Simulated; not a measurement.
Reactions of CH7NO2Si (`NC[SiH](O)O`).

Program: an electronic-structure code. Geometries: PBE0-D4/def2-TZVP. ΔE: electronic, gas phase. CCSD(T)/CBS adds triple-zeta CCSD(T) − MP2 to the extrapolated MP2 energy (def2 sets, frozen cores). This one scheme is used for every species. Functionals use def2-TZVPP. No spin–orbit coupling; open shells (•) take unrestricted orbitals. For Se outer-core shells are correlated without core-valence functions, which leaves a few kJ/mol of doubt a bond. Scalar relativity is left out up to krypton. One conformer a species, not always the lowest.

```csv
reaction,PBE0-D4 (kJ/mol),B2PLYP (kJ/mol),ωB97M-V (kJ/mol),CCSD/CBS(def2) (kJ/mol),CCSD(T)/CBS(def2) (kJ/mol)
`NC[SiH](O)O` + H₂ → `C[SiH](O)O` + NH₃,-114,-120,-115,-121,-117
`NC[SiH](O)O` + H₂Se → `NC[SeH]` + `O[SiH2]O`,44,38,47,41,41
`NC[SiH](O)O` → `OC(O)N[SiH3]`,230,240,238,246,245
`NC[SiH](O)O` + CH₃OH → `CO[SiH](O)O` + CH₃NH₂,-116,-129,-122,-127,-124
`NC[SiH](O)O` + `C[SiH3]` → `C[SiH2][SiH](O)O` + CH₃NH₂,7,15,21,14,14
`NC[SiH](O)O` + H–F → `O[SiH](O)CF` + NH₃,25,17,20,25,27
`NC[SiH](O)O` + `N[SiH](F)F` → `O[SiH](O)N[SiH](F)F` + CH₃NH₂,-79,-84,-82,-86,-85
`NC[SiH](O)O` → `[CH2]N`• + `O[SiH]O`•,340,336,363,356,363
`NC[SiH](O)O` → `N[SiH2]OCO`,103,101,104,106,107
`NC[SiH](O)O` + `F[SiH2]C[SiH2]Cl` → `O[SiH](O)C[SiH2]Cl` + `NC[SiH2]F`,-10,-8,-11,-10,-10
```

Largest T1 diagnostic: 0.016, for `[CH2]N`•.

Wall-clock times of runs on species here: PBE0-D4/def2-TZVP relaxation (23 runs), 0.15 to 82 s each. They ran on 2 to 4 threads of various AMD EPYC and Arm Neoverse processors (where recorded), plus one NVIDIA H100 GPU for 3 of the runs. Some shared hosts and GPUs; development build.
